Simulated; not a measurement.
Am+, 94 electrons, occupied as [Rn] 5f7 7s1 (the NIST ground configuration).

Calculated with a radial shooting solver on a logarithmic mesh with Libxc functionals: non-relativistic Kohn-Sham, exchange-only B88, spin-polarised, spherical densities, point nucleus; open shells are filled with parallel spins first (spin-orbit coupling, left out, can overturn this in heavy ions); relativity is left out, which matters for an element this heavy.

Energy parts (hartree):
part                   energy
total             -27695.9677
kinetic            27695.9677
electron-nucleus  -65704.2374
Hartree            10767.2208
exchange            -454.9188

Orbitals (lengths in bohr, moments of r in powers of bohr; <r^-3> diverges for s and p1/2):
orbital  occ.  eigenvalue (hartree)  <r^-3>       <r^4>
1s up       1             -3946.589       -   2.879e-07
1s down     1             -3946.589       -   2.879e-07
2s up       1             -688.9465       -  0.00004482
2s down     1             -688.9438       -  0.00004482
2p up       3             -667.3236   31110  0.00002772
2p down     3             -667.3221   31110  0.00002772
3s up       1             -175.4165       -    0.001427
3s down     1             -175.3765       -    0.001427
3p up       3             -164.7592    7091    0.001234
3p down     3             -164.7225    7092    0.001234
3d up       5             -144.8368    1295   0.0007820
3d down     5             -144.8099    1295   0.0007818
4s up       1             -44.94974       -     0.02700
4s down     1             -44.93409       -     0.02697
4p up       3             -39.97517    1858     0.02758
4p down     3             -39.95840    1858     0.02754
4d up       5             -30.68293   313.0     0.02819
4d down     5             -30.66272   312.9     0.02812
4f up       7             -17.76489   82.00     0.02753
4f down     7             -17.73309   82.00     0.02741
5s up       1              -9.88156       -      0.4646
5s down     1              -9.73401       -      0.4589
5p up       3              -7.92117   452.3      0.5586
5p down     3              -7.76581   457.7      0.5515
5d up       5              -4.47757   63.71      0.9005
5d down     5              -4.30705   64.61      0.8931
6s up       1              -1.52770       -       12.51
6s down     1              -1.40351       -       13.67
6p up       3              -0.99006   68.45       21.85
6p down     3              -0.88958   62.25       24.30
5f up       7              -0.56525   8.576       6.329
5f down     0              -0.39645   8.284       8.464
7s up       1              -0.28058       -       644.3

The highest occupied level is 7s up at -7.635 eV. The configuration is held as typed, so some empty levels lie below it. Spin moment in Bohr magnetons: 8. Virial ratio -V/T = 2.00000. The electron density at the nucleus is 6.196e+05 e/bohr^3. The density falls to 0.001 e/bohr^3 at r = 4.71 bohr. Summed over all electrons, <r^2> = 79.81 bohr^2, which gives a Langevin (diamagnetic) susceptibility term of -63.2 x 10^-6 cm^3/mol. The spin density at the nucleus is 9.590 e/bohr^3 (1s 0.025, 2s -0.402, 3s -1.046, 4s 0.170, 5s -5.270, 6s 6.182, 7s 9.930).

Timing: the run behind this needed 0.47 s of wall time on one thread (processor not recorded).
